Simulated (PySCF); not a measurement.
Species: Hf(C5H4Me)F3, C6H7F3Hf (singlet state).
Geometry (PBE0-D3(BJ)/def2-SVP, Å), atoms numbered from 1 in this order:
```
atom  x, y, z in Å
Hf1   -0.248   -0.501   -1.554
C2     0.334    0.533    0.670
C3     1.217    1.740    0.706
C4    -1.084    0.522    0.577
C5    -1.527   -0.825    0.574
C6    -0.385   -1.658    0.667
C7     0.758   -0.823    0.722
H8     2.187    1.542    0.228
H9     1.414    2.042    1.748
H10    0.751    2.595    0.196
H11   -1.720    1.404    0.498
H12   -2.560   -1.162    0.494
H13   -0.388   -2.748    0.670
H14    1.795   -1.157    0.773
F15    1.574   -0.491   -2.167
F16   -1.073    1.024   -2.385
F17   -1.073   -2.038   -2.358
```

Method: PBE0-D3(BJ)/def2-SVP geometry optimisation, gas phase, def2 core potentials past Kr (PySCF 2.14.0).

Question: Which atoms are bound to Hf1, and at what distances?

Answer: 8 atoms: F17 1.921 Å, F15 1.923 Å, F16 1.923 Å, C5 2.503 Å, C4 2.507 Å, C6 2.507 Å, C7 2.509 Å, C2 2.520 Å. The nearest atom not counted as bound is H12, at 3.16 Å (others tie with it).

Question: List the angles at Hf1, the widest 15.

Answer: 
| angle | degrees | distance of the outer atoms (Å) |
| --- | --- | --- |
| C2–Hf1–F17 | 142.8 | 4.21 |
| C5–Hf1–F15 | 139.1 | 4.15 |
| C6–Hf1–F16 | 136.5 | 4.12 |
| C7–Hf1–F16 | 131.7 | 4.05 |
| C4–Hf1–F15 | 125.8 | 3.95 |
| C4–Hf1–F17 | 122.6 | 3.89 |
| C7–Hf1–F17 | 116.7 | 3.78 |
| C6–Hf1–F15 | 109.7 | 3.64 |
| F15–Hf1–F17 | 106.1 | 3.07 |
| F16–Hf1–F17 | 105.6 | 3.06 |
| F15–Hf1–F16 | 105.3 | 3.06 |
| C5–Hf1–F16 | 104.5 | 3.52 |
| C2–Hf1–F16 | 98.9 | 3.40 |
| C2–Hf1–F15 | 93.5 | 3.26 |
| C5–Hf1–F17 | 91.9 | 3.21 |

Question: Describe the arrangement about Hf1 in numbers.

Answer: Angles from 32.8° to 142.8°. Some of the bound atoms are bonded to each other. The Hf–C distances aren't all alike: 2.503 to 2.520 Å.

Question: What are the other bond lengths?

Answer: C2–C3 1.496 Å; C2–C4, C2–C7 1.421 Å; C4–C5, C6–C7 1.417 Å; C5–C6 1.416 Å. (A selection.)

Question: Give some angles away from the centre.

Answer: Hf1–C2–C3 119.3°, Hf1–C2–C4 73.1°, C3–C2–C4 126.7°, C3–C2–C7 126.3°, C4–C2–C7 107.0°, Hf1–C4–C2 74.1°, Hf1–C4–C5 73.4°, C2–C4–C5 108.6°, Hf1–C5–C4 73.7°, Hf1–C5–C6 73.7°.

Question: What are the rotational constants (commonest isotopes, rigid rotor)?

Answer: A = 1386, B = 925.5, C = 819.4 MHz: an asymmetric top.

Point group: near Cs, missed by 0.34 Å at most; the miss may be what the optimiser left on a soft mode. Charge 0, singlet. Not checked by PBE0-D3(BJ)/def2-SVP frequencies.

Time: 11 min; peak memory 0.89 GiB. Hardware: Intel Xeon at 2.50 GHz, one thread, shared host with 64 logical CPUs at a one-minute load of 56. This is the geometry optimisation.
